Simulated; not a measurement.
**Nudged elastic band run: C₂H₄AlNO**

Input:

```yaml
crystal:
  periodic: [false, false, false]
  atoms:
    - { symbol: "N", position_ang: [0.773205, 0.559802, -1.400314] }
    - { symbol: C, position_ang: [0.195452, 0.130886, -0.269637] }
    - { symbol: C, position_ang: [-0.907513, -0.658793, -0.027715] }
    - { symbol: Al, position_ang: [-0.52378, -0.412456, 1.810519] }
    - { symbol: O, position_ang: [0.799661, 0.543875, 0.902118] }
    - { symbol: H, position_ang: [0.414573, 0.318097, -2.290025] }
    - { symbol: H, position_ang: [1.578941, 1.132898, -1.338592] }
    - { symbol: H, position_ang: [-1.533478, -1.093826, -0.773558] }
    - { symbol: H, position_ang: [-0.708561, -0.566784, 3.370104] }
basis:
  gaussian: { orbitals: "6-31G" }
hamiltonian:
  xc: hf
neb:
  order_check: false
  images: 5
  f_tol: 0.03
  max_iterations: 60
  final_atoms:
    - { symbol: "N", position_ang: [0.77335494, 0.55988624, -1.40034283] }
    - { symbol: C, position_ang: [0.19530466, 0.13099171, -0.26995027] }
    - { symbol: C, position_ang: [-0.90741469, -0.65871475, -0.02807355] }
    - { symbol: Al, position_ang: [-0.52404993, -0.41256965, 1.81044126] }
    - { symbol: O, position_ang: [0.79928846, 0.54417961, 0.90175024] }
    - { symbol: H, position_ang: [1.57899272, 1.13327372, -1.33778813] }
    - { symbol: H, position_ang: [0.41522822, 0.31787374, -2.29026607] }
    - { symbol: H, position_ang: [-1.53391817, -1.09435763, -0.77324951] }
    - { symbol: H, position_ang: [-0.70828621, -0.56686399, 3.37037886] }
  initial_path:
    images:
      - { positions_ang: [[0.773205, 0.559802, -1.400314], [0.195452, 0.130886, -0.269637], [-0.907513, -0.658793, -0.027715], [-0.52378, -0.412456, 1.810519], [0.799661, 0.543875, 0.902118], [0.414573, 0.318097, -2.290025], [1.578941, 1.132898, -1.338592], [-1.533478, -1.093826, -0.773558], [-0.708561, -0.566784, 3.370104]] }
      - { positions_ang: [[0.80383059, 0.55855845, -1.44527424], [0.23587863, 0.1560364, -0.2703525], [-0.89555177, -0.57958102, 0.00659496], [-0.48740692, -0.42428251, 1.83210682], [0.81979377, 0.47362091, 0.94631672], [0.59248173, 0.15021742, -2.28954444], [1.39552113, 1.27706841, -1.49117614], [-1.57012097, -0.9924052, -0.6767751], [-0.80592618, -0.66553387, 3.37100392]] }
      - { positions_ang: [[0.83445617, 0.5573149, -1.49023449], [0.27630525, 0.1811868, -0.27106799], [-0.88359054, -0.50036903, 0.04090491], [-0.45103384, -0.43610902, 1.85369464], [0.83992654, 0.40336682, 0.99051543], [0.77039045, -0.01766215, -2.28906388], [1.21210126, 1.42123882, -1.64376027], [-1.60676394, -0.8909844, -0.5799922], [-0.90329137, -0.76428374, 3.37190385]] }
      - { positions_ang: [[0.86508176, 0.55607135, -1.53519473], [0.31673188, 0.20633719, -0.27178349], [-0.87162931, -0.42115705, 0.07521487], [-0.41466076, -0.44793553, 1.87528246], [0.86005931, 0.33311274, 1.03471415], [0.94829918, -0.18554173, -2.28858331], [1.0286814, 1.56540923, -1.79634441], [-1.64340691, -0.7895636, -0.48320929], [-1.00065655, -0.8630336, 3.37280377]] }
      - { positions_ang: [[0.83450615, 0.55734298, -1.4902441], [0.27625614, 0.18122203, -0.27117242], [-0.88355777, -0.50034295, 0.0407854], [-0.45112381, -0.4361469, 1.85366873], [0.83980236, 0.40346836, 0.99039284], [1.15853036, 0.25406342, -1.97165159], [0.824197, 1.14956407, -1.96098496], [-1.60691066, -0.89116161, -0.57988937], [-0.90319977, -0.7643104, 3.37199547]] }
      - { positions_ang: [[0.80393055, 0.55861461, -1.44529346], [0.2357804, 0.15610687, -0.27056135], [-0.89548623, -0.57952885, 0.00635592], [-0.48758687, -0.42435828, 1.83205499], [0.81954541, 0.47382398, 0.94607154], [1.36876154, 0.69366857, -1.65471986], [0.61971261, 0.73371891, -2.12562551], [-1.57041441, -0.99275962, -0.67656944], [-0.80574299, -0.6655872, 3.37118716]] }
      - { positions_ang: [[0.77335494, 0.55988624, -1.40034283], [0.19530466, 0.13099171, -0.26995027], [-0.90741469, -0.65871475, -0.02807355], [-0.52404993, -0.41256965, 1.81044126], [0.79928846, 0.54417961, 0.90175024], [1.57899272, 1.13327372, -1.33778813], [0.41522822, 0.31787374, -2.29026607], [-1.53391817, -1.09435763, -0.77324951], [-0.70828621, -0.56686399, 3.37037886]] }
```

Command:

```bash
$ dft run input.yaml --threads 1 --pin off --max-ram 2048MiB --backend cpu --events-out ev --progress --plain --runs-dir out
```

Output, in part (warnings, iteration lines, the closing report on the highest movable image, with atoms numbered from 0):

```
NEB end point (image 0): max|allowed force component| = 1.478e-2 eV/Å (the criterion of neb.relax_end_points is 1.000e-2)
NEB end point (image 6): max|allowed force component| = 4.688e-3 eV/Å (the criterion of neb.relax_end_points is 1.000e-2)
NEB iter   1: max|band force component| = 6.643e1 eV/Å  barrier→ = 14.9778 eV  barrier← = 14.9778 eV  Δτ_max = 0.2000 Å  (262 SCF iters)
NEB iter   2: max|band force component| = 2.668e1 eV/Å  barrier→ = 6.5044 eV  barrier← = 6.5044 eV  Δτ_max = 0.1870 Å  (190 SCF iters)
NEB iter   3: max|band force component| = 1.503e1 eV/Å  barrier→ = 2.9068 eV  barrier← = 2.9068 eV  Δτ_max = 0.2000 Å  (191 SCF iters)
NEB iter   4: max|band force component| = 6.739e0 eV/Å  barrier→ = 1.4201 eV  barrier← = 1.4201 eV  Δτ_max = 0.1625 Å  (201 SCF iters)
NEB iter   5: max|band force component| = 2.681e0 eV/Å  barrier→ = 0.7432 eV  barrier← = 0.7432 eV  Δτ_max = 0.0951 Å  (193 SCF iters)
NEB iter   6: max|band force component| = 2.027e0 eV/Å  barrier→ = 0.6820 eV  barrier← = 0.6821 eV  Δτ_max = 0.0955 Å  (194 SCF iters)
NEB iter   7: max|band force component| = 1.340e0 eV/Å  barrier→ = 0.6513 eV  barrier← = 0.6513 eV  Δτ_max = 0.0395 Å  (197 SCF iters)
NEB iter   8: max|band force component| = 8.141e-1 eV/Å  barrier→ = 0.6451 eV  barrier← = 0.6451 eV  Δτ_max = 0.0185 Å  (199 SCF iters)
NEB iter   9: max|band force component| = 1.700e-1 eV/Å  barrier→ = 0.6439 eV  barrier← = 0.6439 eV  CI = image 3  Δτ_max = 0.0039 Å  (206 SCF iters)
NEB iter  10: max|band force component| = 1.471e-2 eV/Å  barrier→ = 0.6438 eV  barrier← = 0.6438 eV  CI = image 3  Δτ_max = 0.0000 Å  (532 SCF iters)
Total energy: -12221.76215847 eV, -449.1414751158 hartree
Atom 0 at     0.677352     0.476536    -1.535500 Å, force     0.003738     0.000862     0.005062 eV/Å
Atom 1 at     0.132775     0.086821    -0.311239 Å, force    -0.006410     0.001684    -0.006319 eV/Å
Atom 2 at    -1.073648    -0.431303    -0.016341 Å, force    -0.000432     0.000195    -0.004395 eV/Å
Atom 3 at    -0.456690    -0.448082     1.818238 Å, force     0.005947     0.002519    -0.000314 eV/Å
Atom 4 at     0.933940     0.238479     0.846910 Å, force    -0.001477    -0.001778     0.004299 eV/Å
Atom 5 at     1.455808    -0.071251    -1.835889 Å, force    -0.000747    -0.001534    -0.000295 eV/Å
Atom 6 at     0.853832     1.455564    -1.617432 Å, force    -0.001211    -0.000828     0.000279 eV/Å
Atom 7 at    -1.838530    -0.631174    -0.731166 Å, force     0.000739    -0.000655     0.001726 eV/Å
Atom 8 at    -0.596340    -0.721892     3.365319 Å, force    -0.000145    -0.000464    -0.000044 eV/Å
Dipole moment:    -0.165322    -0.100850     0.250557 e Å
```

The forces met the threshold. A vibrational analysis at the climbing image gives one clearly imaginary mode, 376i cm⁻¹: a first-order saddle point. Limits of this set-up: no polarisation functions.

Final band (atoms are numbered from 1 in the order of the input):

```
image  path coordinate (Å)  energy (kJ/mol)  dihedral H7–N1–C2–O5 (°)
    0                 0.00              0.0                         0
    1                 0.60             15.0                       -20
    2                 1.20             48.8                       -38
    3                 1.80             62.1                       -66
    4                 2.40             48.8                      -104
    5                 3.00             15.1                      -147
    6                 3.60              0.0                      -180
```

Run time: 2 min on 1 thread of Arm Neoverse N1, with other jobs on the host, peak memory 0.11 GiB.
